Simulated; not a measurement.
Values are calculated unless marked as measured or tabulated.
No+, 101 electrons, occupied as [Rn] 5f14 7s1.

Level of theory: scalar-relativistic Kohn-Sham, revPBE, spin-polarised, spherical densities, finite nucleus; open shells are filled with parallel spins first (spin-orbit coupling, left out, can overturn this in heavy ions); Fermi nuclear charge, rms radius 5.9 fm (estimated from 0.836 A^(1/3) + 0.57 fm) (a radial shooting solver on a logarithmic mesh with Libxc functionals).

Energy parts (Ry):
part                        energy
total                  -73084.1890
kinetic                 90316.0498
electron-nucleus      -189025.0673
Hartree                 26769.0891
exchange-correlation    -1144.2606

Orbitals (lengths in bohr, moments of r in powers of bohr):
orbital  occ.  eigenvalue (Ry)      <r>       <r^4>
1s up       1        -11020.96  0.01161   1.106e-07
1s down     1        -11020.96  0.01161   1.106e-07
2s up       1        -2147.653  0.04870  0.00001431
2s down     1        -2147.653  0.04870  0.00001431
2p up       3        -1709.766  0.04692  0.00001473
2p down     3        -1709.766  0.04692  0.00001473
3s up       1        -559.6367   0.1261   0.0005037
3s down     1        -559.6367   0.1261   0.0005037
3p up       3        -440.8410   0.1329   0.0006587
3p down     3        -440.8411   0.1329   0.0006587
3d up       5        -353.8480   0.1216   0.0005177
3d down     5        -353.8480   0.1216   0.0005177
4s up       1        -150.9004   0.2703    0.009677
4s down     1        -150.9002   0.2703    0.009677
4p up       3        -112.2710   0.2959     0.01430
4p down     3        -112.2707   0.2959     0.01430
4d up       5        -79.10980   0.3056     0.01750
4d down     5        -79.10943   0.3056     0.01750
4f up       7        -46.00813   0.2945     0.01737
4f down     7        -46.00791   0.2945     0.01737
5s up       1        -35.18894   0.5457      0.1544
5s down     1        -35.18916   0.5457      0.1544
5p up       3        -22.73493   0.6213      0.2665
5p down     3        -22.73528   0.6213      0.2665
5d up       5        -11.28165   0.7161      0.5098
5d down     5        -11.28165   0.7161      0.5097
5f up       7         -0.93919    1.056       4.702
5f down     7         -0.93554    1.050       4.447
6s up       1         -5.19147    1.207       3.862
6s down     1         -5.18883    1.206       3.838
6p up       3         -2.40070    1.563       11.87
6p down     3         -2.38879    1.555       11.55
6d up       0         -0.45419    3.085       257.2
6d down     0         -0.40568    3.005       229.2
7s up       1         -0.73500    3.412       262.0
7s down     0         -0.67820    3.394       253.7
7p up       0         -0.39480    4.910        1118

The highest occupied level is 7s up at -10.000 eV. The electron density at the nucleus is 1.638e+07 e/bohr^3 (large components only). The spin density at the nucleus is 382.9 e/bohr^3 (1s 1.2, 2s 0.3, 3s 0.3, 4s -0.2, 5s 0.8, 6s -4.7, 7s 385.3). For comparison, the ionisation energy in NIST's Atomic Spectra Database is 12.93 eV (theoretical). In exact Kohn-Sham theory the highest level is minus the ionisation energy, but local and semilocal functionals leave it too shallow, through self-interaction and a potential that decays too fast; potentials with the right tail come closer. Summed over all electrons, <r^2> = 64.90 bohr^2, which gives a Langevin (diamagnetic) susceptibility term of -51.4 x 10^-6 cm^3/mol.

The calculation behind this took 0.44 s (wall time) on one thread of Intel Xeon Platinum 8488C. The host was shared with other jobs.
